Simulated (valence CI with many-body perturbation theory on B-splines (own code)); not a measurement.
## Hyperfine factors and g values of Cn³⁹⁺

Computed by relativistic CI+MBPT: five valence electrons over a frozen Dirac-Fock core [Xe] 4f14, a basis of 7 s, 7 p, 8 d, 6 f, 4 g, 1 h functions for each j, with the one-electron correlation potential Σ1 (screened to all orders), the two-electron term Σ2, the three-electron term Σ3, Breit, model QED; selected single and double excitations, second order for the rest, scaled by the run's own slope (own B-spline code, finite nucleus).

The last digits are not significant, and no measured levels were compared; by estimate large intervals hold to a few tenths of a per cent, small ones and those within an open d or f shell to about a per cent. Excitations out of the core, of the other parity, are not computed and may begin above about 131 eV (a cautious bound); beyond it only levels of the ground parity were kept, without lifetimes. The start configuration was taken from a lighter ion of the sequence.

A/g_I is the dipole constant over the nuclear g factor μ/I (μ in nuclear magnetons, uniformly magnetised nucleus), B/Q the quadrupole constant per barn. Both hold the static response of the core; the bare values leave it out. Large factors of s and p1/2 electrons are usually good to 5 to 10 %; those of open d and f shells near neutrality can be off by tens of per cent, and small factors of p3/2, d and f electrons come from cancelling terms and can be off by a factor of two or in sign, in half-filled shells by more. B is blank for J = 1/2, where it vanishes, and for nearly pure S terms. Energies count from the lowest level.

Levels are named by their leading jj configuration (3d3/2^4 stands for four electrons in 3d with j = 3/2), which in mixed levels can hold well under half, so a name can repeat and another be missing. Letters in brackets count levels of one name in rising energy.

```
                      Level  E (cm⁻¹)      g  A/g_I (MHz)  A/g_I bare  B/Q (MHz/b)  B/Q bare
      (5d3/2^4 5d5/2) J=5/2         0  1.240         8700       12900        29600     26200
(5d3/2^3 5d5/2^2) J=5/2 [a]    282230  1.329         2070        6590         8570      7230
(5d3/2^3 5d5/2^2) J=7/2 [a]    311930  1.176        11300       14400        37400     34200
(5d3/2^3 5d5/2^2) J=3/2 [a]    316170  1.125        16600       20000        27500     25100
   (5d3/2^3 5d5/2^2) J=11/2    319620  1.097        17200       19900        -7720     -8330
    (5d3/2^3 5d5/2^2) J=9/2    331280  1.134        14500       17500        34500     31300
(5d3/2^3 5d5/2^2) J=5/2 [b]    340430  1.124        15400       18300        -3160     -2660
(5d3/2^3 5d5/2^2) J=7/2 [b]    350860  1.060        19800       22300       -41900    -38400
    (5d3/2^3 5d5/2^2) J=1/2    351320  1.716       -20300      -11900                       
(5d3/2^3 5d5/2^2) J=3/2 [b]    398080  0.810        35400       35700       -39200    -36000
(5d3/2^2 5d5/2^3) J=5/2 [a]    590830  1.348         -636        3460         1080      1000
(5d3/2^2 5d5/2^3) J=7/2 [a]    614940  1.214         8940       12300         -405      -369
   (5d3/2^2 5d5/2^3) J=11/2    619920  1.099        16600       19200          168       179
(5d3/2^2 5d5/2^3) J=9/2 [a]    623060  1.147        13400       16400        -1960     -1810
(5d3/2^2 5d5/2^3) J=1/2 [a]    631860  0.420        63000       61100                       
   (5d3/2^2 5d5/2^3) J=13/2    636450  1.073        18500       20900        -51.2     -14.2
(5d3/2^2 5d5/2^3) J=3/2 [a]    638340  1.162        12700       15900         -133      -222
(5d3/2^2 5d5/2^3) J=5/2 [b]    640030  1.020        21900       23900        -2270     -1970
(5d3/2^2 5d5/2^3) J=9/2 [b]    657080  1.109        16100       18700          578       546
(5d3/2^2 5d5/2^3) J=7/2 [b]    661610  0.988        24200       26000         -842      -717
(5d3/2^2 5d5/2^3) J=5/2 [c]    664460  1.057        19500       21800         1620      1380
(5d3/2^2 5d5/2^3) J=3/2 [b]    664770  0.871        31900       32800         2150      2070
(5d3/2^2 5d5/2^3) J=1/2 [b]    680700  1.742       -25700      -18300                       
(5d3/2^2 5d5/2^3) J=7/2 [c]    684050  1.033        21300       23400          344       273
(5d3/2^2 5d5/2^3) J=9/2 [c]    705600  1.106        16300       18900         5270      5000
(5d3/2^2 5d5/2^3) J=3/2 [c]    738800  1.184        11100       14300        -4450     -4130
(5d3/2^2 5d5/2^3) J=5/2 [d]    752180  1.181        11200       14400         4080      3890
  (5d3/2 5d5/2^4) J=5/2 [a]    930410  1.267         4240        7560       -10100     -8740
  (5d3/2 5d5/2^4) J=7/2 [a]    955690  1.186        10900       14100       -39500    -36200
  (5d3/2 5d5/2^4) J=3/2 [a]    961060  1.034        19500       21000       -28300    -25800
     (5d3/2 5d5/2^4) J=11/2    963590  1.079        17800       20100         7440      8110
      (5d3/2 5d5/2^4) J=9/2    977400  1.122        15000       17600       -38100    -34700
  (5d3/2 5d5/2^4) J=5/2 [b]    988200  1.114        15500       18100         5540      4960
  (5d3/2 5d5/2^4) J=7/2 [b]    996160  1.029        20900       22900        45000     41300
      (5d3/2 5d5/2^4) J=1/2   1008300  1.442       -12000       -9290                       
  (5d3/2 5d5/2^4) J=3/2 [b]   1052500  0.850        34300       35400        42600     39200
            (5d5/2^5) J=5/2   1291100  1.170        11000       13600       -35400    -31700
```

Time and hardware: the run behind this needed 9 min on one thread of Intel Xeon at 2.3 GHz. The host was shared, so the time is rough.
